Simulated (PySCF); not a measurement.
C$_{4}$H$_{8}$, charge +1, doublet, at a GFN2-xTB geometry (a state made from the parent by changing its charge; the spin is typed, not shown lowest); PySCF with PBE/6-31G*, C-PCM(water).

Input for PySCF:
```python
from pyscf import gto, scf, dft, solvent

mol = gto.Mole()
mol.atom = '''
    C    -1.135776   -0.866780    0.114755
    C    -0.009413    0.060117    0.006364
    C     1.340407   -0.440126   -0.253105
    C    -0.222653    1.422006    0.150535
    H    -1.315075   -1.071134    1.181724
    H    -0.938860   -1.828145   -0.356361
    H    -2.071633   -0.432180   -0.241682
    H     1.458563   -1.491018    0.004992
    H     2.111966    0.174591    0.214413
    H     1.538854   -0.358063   -1.333020
    H     0.560879    2.140365   -0.043314
    H    -1.180084    1.814283    0.461957
'''
mol.basis = '6-31g*'
mol.charge = 1
mol.spin = 1
mol.verbose = 4
mol.build()

mf = dft.UKS(mol)
mf.xc = 'pbe'
mf = mf.PCM()
mf.with_solvent.method = 'C-PCM'
mf.with_solvent.eps = 78.3553
mf.kernel()
mf.analyze()
```

The log (banner, timings and long lists left out):

```
PySCF version 2.14.0

[INPUT] verbose = 4
[INPUT] num. atoms = 12
[INPUT] num. electrons = 31
[INPUT] charge = 1
[INPUT] spin (= nelec alpha-beta = 2S) = 1
[INPUT] symmetry False subgroup None
[INPUT] Mole.unit = angstrom
[INPUT] Symbol           X                Y                Z      unit          X                Y                Z       unit  Magmom
[INPUT]  1 C     -1.135776000000  -0.866780000000   0.114755000000 AA   -2.146305578854  -1.637976810251   0.216855521424 Bohr   0.0
[INPUT]  2 C     -0.009413000000   0.060117000000   0.006364000000 AA   -0.017787992011   0.113604665430   0.012026217057 Bohr   0.0
[INPUT]  3 C      1.340407000000  -0.440126000000  -0.253105000000 AA    2.533002125450  -0.831717600300  -0.478299130758 Bohr   0.0
[INPUT]  4 C     -0.222653000000   1.422006000000   0.150535000000 AA   -0.420753190813   2.687201887488   0.284469922161 Bohr   0.0
[INPUT]  5 H     -1.315075000000  -1.071134000000   1.181724000000 AA   -2.485131583262  -2.024149902710   2.233134714826 Bohr   0.0
[INPUT]  6 H     -0.938860000000  -1.828145000000  -0.356361000000 AA   -1.774188269309  -3.454693365993  -0.673424691476 Bohr   0.0
[INPUT]  7 H     -2.071633000000  -0.432180000000  -0.241682000000 AA   -3.914819000611  -0.816701836515  -0.456712789237 Bohr   0.0
[INPUT]  8 H      1.458563000000  -1.491018000000   0.004992000000 AA    2.756284605424  -2.817615666797   0.009433512814 Bohr   0.0
[INPUT]  9 H      2.111966000000   0.174591000000   0.214413000000 AA    3.991037324393   0.329929173814   0.405181847546 Bohr   0.0
[INPUT] 10 H      1.538854000000  -0.358063000000  -1.333020000000 AA    2.908012605691  -0.676641005340  -2.519042718568 Bohr   0.0
[INPUT] 11 H      0.560879000000   2.140365000000  -0.043314000000 AA    1.059907699020   4.044703656605  -0.081851597359 Bohr   0.0
[INPUT] 12 H     -1.180084000000   1.814283000000   0.461957000000 AA   -2.230035563981   3.428497982454   0.872972211326 Bohr   0.0

nuclear repulsion = 120.275133932891
number of shells = 40
number of NR pGTOs = 140
number of NR cGTOs = 72
basis = 6-31g*
ecp = {}

******** <class 'pyscf.solvent._attach_solvent.PCMUKS'> ********
method = PCMUKS
initial guess = minao
damping factor = 0
level_shift factor = 0
DIIS = <class 'pyscf.scf.diis.CDIIS'>
diis_start_cycle = 1
diis_space = 8
diis_damp = 0
SCF conv_tol = 1e-09
SCF conv_tol_grad = None
SCF max_cycles = 50
direct_scf = True
direct_scf_tol = 1e-13
number electrons alpha = 16  beta = 15
XC library pyscf.dft.libxc version 7.1.2
    S. Lehtola, C. Steigemann, M. J. T. Oliveira, and M. A. L. Marques,  SoftwareX 7, 1–5 (2018)
XC functionals = pbe
    J. P. Perdew, K. Burke, and M. Ernzerhof,  Phys. Rev. Lett. 77, 3865 (1996)
    J. P. Perdew, K. Burke, and M. Ernzerhof,  Phys. Rev. Lett. 78, 1396 (1997)
    J. P. Perdew, K. Burke, and M. Ernzerhof,  Phys. Rev. Lett. 77, 3865 (1996)
    J. P. Perdew, K. Burke, and M. Ernzerhof,  Phys. Rev. Lett. 78, 1396 (1997)
radial grids:
    Treutler-Ahlrichs [JCP 102, 346 (1995); DOI:10.1063/1.469408] (M4) radial grids

becke partition: Becke, JCP 88, 2547 (1988); DOI:10.1063/1.454033
pruning grids: <function nwchem_prune>
grids dens level: 3
symmetrized grids: False
atomic radii adjust function: <function treutler_atomic_radii_adjust>
small_rho_cutoff = 0
******** <class 'pyscf.solvent.pcm.PCM'> (In testing) ********

WARN: PCM is an experimental feature. It is still in testing.
Features and APIs may be changed in the future.

lebedev_order = 29 (302 grids per sphere)
eps = 78.3553
frozen = False
Set gradient conv threshold to 3.16228e-05
tot grids = 134936
PCM E_diel = -0.000306460079754175
Solvent Energy = -0.000306460079754175
init E= -157.044759808365

PCM E_diel = -0.095862630043647
Solvent Energy = -0.095862630043647
cycle= 1 E= -156.720601365498  delta_E= 0.324  |g|= 0.273  |ddm|= 2.07
PCM E_diel = -0.0943111832060679
Solvent Energy = -0.0943111832060679
cycle= 2 E= -156.680837095107  delta_E= 0.0398  |g|= 0.382  |ddm|= 0.529
PCM E_diel = -0.0948115239676207
Solvent Energy = -0.0948115239676207
cycle= 3 E= -156.757959245796  delta_E= -0.0771  |g|= 0.0401  |ddm|= 0.329
PCM E_diel = -0.0941992267389111
Solvent Energy = -0.0941992267389111
cycle= 4 E= -156.758797057789  delta_E= -0.000838  |g|= 0.0142  |ddm|= 0.0508
PCM E_diel = -0.0943867372257484
Solvent Energy = -0.0943867372257484
cycle= 5 E= -156.758916662936  delta_E= -0.00012  |g|= 0.00167  |ddm|= 0.016
PCM E_diel = -0.094367850052324
Solvent Energy = -0.094367850052324
cycle= 6 E= -156.758918712471  delta_E= -2.05e-06  |g|= 0.000585  |ddm|= 0.00265
PCM E_diel = -0.0943613505646196
Solvent Energy = -0.0943613505646196
cycle= 7 E= -156.758918755274  delta_E= -4.28e-08  |g|= 0.000606  |ddm|= 0.00111
PCM E_diel = -0.0943656240453177
Solvent Energy = -0.0943656240453177
cycle= 8 E= -156.758918955171  delta_E= -2e-07  |g|= 7.43e-05  |ddm|= 0.000588
PCM E_diel = -0.0943654580042827
Solvent Energy = -0.0943654580042827
cycle= 9 E= -156.758918958625  delta_E= -3.45e-09  |g|= 1.6e-05  |ddm|= 0.00011
PCM E_diel = -0.0943654997600614
Solvent Energy = -0.0943654997600614
cycle= 10 E= -156.758918958794  delta_E= -1.69e-10  |g|= 2.47e-06  |ddm|= 2.41e-05
PCM E_diel = -0.0943655034159181
Solvent Energy = -0.0943655034159181
Extra cycle  E= -156.758918958796  delta_E= -1.65e-12  |g|= 2.32e-06  |ddm|= 6.07e-06
converged SCF energy = -156.758918958796  <S^2> = 0.75182568  2S+1 = 2.0018249
**** SCF Summaries ****
Total Energy =                        -156.758918958796016
Nuclear Repulsion Energy =             120.275133932890753
One-electron Energy =                 -439.852323287519198
Two-electron Energy =                  162.912635899248357
Two-electron Coulomb Energy =          187.068524582864910
DFT Exchange-Correlation Energy =      -24.155888683616560
**** MO energy ****
                             alpha | beta                alpha | beta
MO #1   energy= -10.011725357829   | -10.0083812675886  occ= 1 | 1
MO #2   energy= -9.98424193222801  | -9.97483633018298  occ= 1 | 1
MO #3   energy= -9.91895133381714  | -9.91853951437958  occ= 1 | 1
MO #4   energy= -9.91892208362408  | -9.91851041366918  occ= 1 | 1
MO #5   energy= -0.817468096455915 | -0.803215611596704 occ= 1 | 1
MO #6   energy= -0.683275253616346 | -0.675649342894602 occ= 1 | 1
MO #7   energy= -0.678746503065059 | -0.666922314865466 occ= 1 | 1
MO #8   energy= -0.533424657016091 | -0.523921448610312 occ= 1 | 1
MO #9   energy= -0.465029323137948 | -0.459074636969553 occ= 1 | 1
MO #10  energy= -0.456800764463037 | -0.452358285791917 occ= 1 | 1
MO #11  energy= -0.438225309486037 | -0.424149417553098 occ= 1 | 1
MO #12  energy= -0.381597369182544 | -0.375230633453923 occ= 1 | 1
MO #13  energy= -0.376500096809111 | -0.373344312834218 occ= 1 | 1
MO #14  energy= -0.370071903791502 | -0.365731736234316 occ= 1 | 1
MO #15  energy= -0.357226310421376 | -0.355392350748698 occ= 1 | 1
MO #16  energy= -0.297606350622844 | -0.246454254016964 occ= 1 | 0
MO #17  energy= -0.114534010660932 | -0.0712894962744763 occ= 0 | 0
MO #18  energy= 0.0605668327906947 | 0.0641981044005386 occ= 0 | 0
MO #19  energy= 0.0918214362246313 | 0.09530877996802   occ= 0 | 0
MO #20  energy= 0.0922310478596601 | 0.0975421448716262 occ= 0 | 0
MO #21  energy= 0.114710049991302  | 0.117263481131647  occ= 0 | 0
MO #22  energy= 0.114928727175368  | 0.11804120396735   occ= 0 | 0
MO #23  energy= 0.120854445861635  | 0.128149066912151  occ= 0 | 0
MO #24  energy= 0.151205724042332  | 0.157119506820786  occ= 0 | 0

To work with the spin densities directly, `use mulliken_meta_spin()` only printing them here.

 ** Mulliken spin pop alpha/beta on meta-lowdin orthogonal AOs **
 ** Mulliken Spin Density (per AO)  **
spin_pop of  0 C 1s       -0.00000
spin_pop of  0 C 2s       -0.00104
spin_pop of  0 C 3s        0.00004
spin_pop of  0 C 2px      -0.00297
spin_pop of  0 C 2py       0.00029
spin_pop of  0 C 2pz       0.03125
spin_pop of  0 C 3px       0.00005
spin_pop of  0 C 3py       0.00008
spin_pop of  0 C 3pz       0.00025
spin_pop of  0 C 3dxy     -0.00001
spin_pop of  0 C 3dyz      0.00009
spin_pop of  0 C 3dz^2     0.00010
spin_pop of  0 C 3dxz      0.00005
spin_pop of  0 C 3dx2-y2    0.00001
spin_pop of  1 C 1s       -0.00000
spin_pop of  1 C 2s        0.00643
spin_pop of  1 C 3s       -0.00024
spin_pop of  1 C 2px       0.00412
spin_pop of  1 C 2py      -0.00559
spin_pop of  1 C 2pz       0.22112
spin_pop of  1 C 3px      -0.00009
spin_pop of  1 C 3py      -0.00022
spin_pop of  1 C 3pz       0.00023
spin_pop of  1 C 3dxy      0.00004
spin_pop of  1 C 3dyz      0.00066
spin_pop of  1 C 3dz^2    -0.00027
spin_pop of  1 C 3dxz      0.00000
spin_pop of  1 C 3dx2-y2   -0.00002
spin_pop of  2 C 1s       -0.00000
spin_pop of  2 C 2s       -0.00104
spin_pop of  2 C 3s        0.00004
spin_pop of  2 C 2px      -0.00415
spin_pop of  2 C 2py      -0.00090
spin_pop of  2 C 2pz       0.03363
spin_pop of  2 C 3px       0.00005
spin_pop of  2 C 3py       0.00008
spin_pop of  2 C 3pz       0.00025
spin_pop of  2 C 3dxy     -0.00000
spin_pop of  2 C 3dyz      0.00001
spin_pop of  2 C 3dz^2     0.00016
spin_pop of  2 C 3dxz      0.00009
spin_pop of  2 C 3dx2-y2   -0.00001
spin_pop of  3 C 1s       -0.00001
spin_pop of  3 C 2s        0.02643
spin_pop of  3 C 3s       -0.00040
spin_pop of  3 C 2px       0.07767
spin_pop of  3 C 2py       0.00709
spin_pop of  3 C 2pz       0.52977
spin_pop of  3 C 3px      -0.00021
spin_pop of  3 C 3py      -0.00010
spin_pop of  3 C 3pz       0.00015
spin_pop of  3 C 3dxy      0.00001
spin_pop of  3 C 3dyz      0.00037
spin_pop of  3 C 3dz^2    -0.00068
spin_pop of  3 C 3dxz     -0.00026
spin_pop of  3 C 3dx2-y2    0.00004
spin_pop of  4 H 1s        0.04173
spin_pop of  4 H 2s        0.00034
spin_pop of  5 H 1s        0.00284
spin_pop of  5 H 2s        0.00003
spin_pop of  6 H 1s        0.01022
spin_pop of  6 H 2s        0.00020
spin_pop of  7 H 1s        0.00284
spin_pop of  7 H 2s        0.00003
spin_pop of  8 H 1s        0.01022
spin_pop of  8 H 2s        0.00020
spin_pop of  9 H 1s        0.04173
spin_pop of  9 H 2s        0.00034
spin_pop of  10 H 1s       -0.01667
spin_pop of  10 H 2s        0.00009
spin_pop of  11 H 1s       -0.01667
spin_pop of  11 H 2s        0.00009
 ** Mulliken Spin Density (per atom)  **
spin density of  0 C =      0.02820
spin density of  1 C =      0.22617
spin density of  2 C =      0.02821
spin density of  3 C =      0.63987
spin density of  4 H =      0.04207
spin density of  5 H =      0.00287
spin density of  6 H =      0.01042
spin density of  7 H =      0.00287
spin density of  8 H =      0.01042
spin density of  9 H =      0.04207
spin density of  10 H =     -0.01658
spin density of  11 H =     -0.01658
 ** Mulliken pop alpha/beta on meta-lowdin orthogonal AOs **
 ** Mulliken pop       alpha | beta **
In total            16.00000 | 15.00000
 ** Mulliken atomic charges   ( Nelec_alpha | Nelec_beta ) **
charge of  0C =     -0.32405  (     3.17613      3.14793 )
charge of  1C =      0.24836  (     2.98890      2.76273 )
charge of  2C =     -0.32406  (     3.17613      3.14792 )
charge of  3C =     -0.01742  (     3.32865      2.68878 )
charge of  4H =      0.20218  (     0.41995      0.37788 )
charge of  5H =      0.16021  (     0.42133      0.41846 )
charge of  6H =      0.16651  (     0.42195      0.41154 )
charge of  7H =      0.16020  (     0.42133      0.41846 )
charge of  8H =      0.16657  (     0.42193      0.41150 )
charge of  9H =      0.20218  (     0.41995      0.37787 )
charge of  10H =      0.17967  (     0.40187      0.41846 )
charge of  11H =      0.17965  (     0.40188      0.41847 )

WARN: System has nonzero charge 1; the dipole moment is origin-dependent.
Location of origin: [0. 0. 0.]

Dipole moment(X, Y, Z, Debye): -0.18529,  1.18978,  0.12645
```
